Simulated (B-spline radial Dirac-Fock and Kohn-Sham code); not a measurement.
**Kohn-Sham estimates against Dirac-Fock for the levels of Cm⁵⁸⁺**

System: curium as Cm⁵⁸⁺ in the configuration [Kr] 4d2.

The density-functional columns are spherical, spin-unpolarised Dirac-Kohn-Sham results without Breit or QED terms: −ε is minus the orbital energy of the initial state and ΔSCF the difference of two total energies. The reference in the last column comes from ΔSCF Dirac-Fock with Breit, self-energy and vacuum polarisation, finite nucleus, configuration average. All numbers are from a radial finite-basis atomic code, in eV; a selection of levels is shown. For the 1s level of heavy atoms much of the gap between ΔSCF and the reference is the Breit and QED part, -859.5 eV here; for other levels the error of the functional can be larger.

| level | LDA −ε | LDA ΔSCF | Dirac-Fock |
| --- | --- | --- | --- |
| K (1s) | 131574.6 | 132442.0 | 131581.8 |
| L1 (2s) | 27650.9 | 27849.6 | 27868.6 |
| L2 (2p1/2) | 26858.9 | 27109.9 | 26995.3 |
| L3 (2p3/2) | 22118.2 | 22316.1 | 22305.4 |
| M1 (3s) | 9406.6 | 9487.5 | 9549.7 |
| M2 (3p1/2) | 9049.5 | 9135.8 | 9164.2 |
| M3 (3p3/2) | 7910.8 | 7986.9 | 8025.1 |
| M4 (3d3/2) | 7357.6 | 7445.8 | 7440.5 |
| M5 (3d5/2) | 7129.5 | 7214.5 | 7216.0 |
| N1 (4s) | 4429.1 | 4471.2 | 4485.7 |
| N2 (4p1/2) | 4268.7 | 4311.7 | 4302.1 |
| N3 (4p3/2) | 3886.3 | 3925.4 | 3923.8 |
| N4,5 (4d) | 3596.8 | 3637.3 | 3631.5 |

Values without a named source are computed, but for edge energies of neutral atoms, which are taken from tables.
